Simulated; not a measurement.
Relaxation of (Me)3Zr-O-SiH3 (C3H12OSiZr) (charge 0, singlet) with RKS PBE0-D4/def2-SVP.

Positions (Å) and forces (eV/Å) at step 21 of 21:

```xyz
18
step=21 energy=-14498.1476 eV
Zr    0.049    0.195   -0.332    0.005   -0.001   -0.001
C     1.014   -1.171   -1.792   -0.003   -0.005    0.001
C    -1.859    0.906   -1.211   -0.005   -0.006   -0.003
C     1.398    1.935   -0.048    0.000    0.001    0.003
O    -0.250   -0.723    1.347   -0.006   -0.006    0.012
Si   -0.509   -1.517    2.784    0.005    0.002   -0.005
H     1.853   -1.744   -1.358   -0.008    0.005   -0.007
H     1.416   -0.586   -2.641   -0.001   -0.007    0.004
H     0.294   -1.901   -2.207    0.011    0.008    0.003
H    -1.974    1.997   -1.071   -0.002   -0.001    0.001
H    -2.761    0.421   -0.795    0.008    0.005   -0.005
H    -1.854    0.715   -2.302   -0.002    0.001    0.006
H     1.157    2.725   -0.784    0.001   -0.001    0.001
H     1.340    2.390    0.957    0.000   -0.001   -0.004
H     2.450    1.638   -0.217   -0.001    0.001    0.000
H     0.789   -2.018    3.330   -0.007    0.003   -0.003
H    -1.128   -0.586    3.774    0.002   -0.002   -0.003
H    -1.426   -2.677    2.566    0.002    0.003    0.000
```

In the def2 sets Zr takes a core potential; there is no spin–orbit coupling. The relaxation made no stability test and no search for a lower SCF solution.

The PBE0-D4/def2-SVP relaxation behind this (18 atoms in its input) needed 61 s on 4 threads of Arm Neoverse V2. Launch command: `dft run in.yaml --threads 4 --pin off --events-out ev --progress --plain --max-ram 4787MiB`. The host was shared, so the time is rough. The program was a development build.
